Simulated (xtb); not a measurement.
CH$_{2}$I$_{2}$, charge +1, sextet, at the geometry of the source list (a state made from the parent by changing its charge; the spin is typed, not shown lowest).

xtb was given this input:
```
$ xtb mol.xyz --gfn 1 --chrg 1 --uhf 5 --json

# file mol.xyz
5

I     -1.79350000     0.95800000    -0.02460000
C     -0.00220000    -0.21880000     0.00700000
I      1.81210000     0.92210000    -0.03590000
H     -0.00510000    -0.80190000     0.92030000
H     -0.01130000    -0.85940000    -0.86690000
```

Question: What does this run give for the total energy, partial charges in atom order?

Answer: 
| Property | Result |
|---|---|
| total energy | -10.149221 Ha |
| partial charges in atom order | I1 0.38, C2 -0.10, I3 0.38, H4 0.17, H5 0.17 |
